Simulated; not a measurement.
Reaction (cleavage of the Si–Si bond): `O[SiH2][SiH](F)F` + `C[NH][GeH3]` → `C[N]([GeH3])[SiH2]O` + `F[SiH2]F`

Calculated with an electronic-structure code (gas phase, PBE0-D4/def2-TZVP geometries, no zero-point term in ΔE). CCSD(T)/CBS adds triple-zeta CCSD(T) − MP2 to the extrapolated MP2 energy (def2 sets, frozen cores). This one scheme is used for every species. Functionals use def2-TZVPP. For Ge outer-core shells are correlated without core-valence functions, which leaves a few kJ/mol of doubt a bond. Scalar relativity is left out up to krypton. One conformer a species, not always the lowest.

```csv
level,ΔE (kcal/mol)
PBE-D4,-18.6
PBE,-17.5
r2SCAN,-21.8
HF/def2-QZVPP,-25.0
```

Question: What does CCSD(T)/CBS give? (Estimate.)

Answer: the program gave: -24.7 kcal/mol. The listed levels differ from it by 6.1, 7.2, 2.9, -0.3 kcal/mol.

Largest T1 diagnostic among the species: 0.012.

The D4 term adds −1.6 kcal/mol with B3LYP and −0.9 kcal/mol with PBE0; it sums over pairs of atoms, weighted by their polarisabilities, and B3LYP, whose exchange is more repulsive, gets the larger term. From PBE to PBE0 (25 % exact exchange), in def2-TZVPP and without D4, ΔE moves by −2.0 kcal/mol.

CCSD(T)/CBS has its own doubt, a few kJ/mol and more with outer-core shells, so smaller differences from it don't rank the levels.

B3LYP here is the variant with VWN-RPA as its local correlation; programs differ in this.

Wall times of runs on species here (5 to 14 atoms): PBE-D4/def2-TZVPP single point (4 runs), 0.55 to 4.6 s each on 2 to 4 threads, plus one NVIDIA H100 GPU for one of the runs; PBE0-D4/def2-TZVP vibrational analysis (2 runs), 4.1 s to 2.8 min each on 2 to 4 threads. They ran on various AMD EPYC, Arm Neoverse and Intel Xeon processors (where recorded). Some hosts and some GPUs were shared, so the times are rough. The program was a development build.
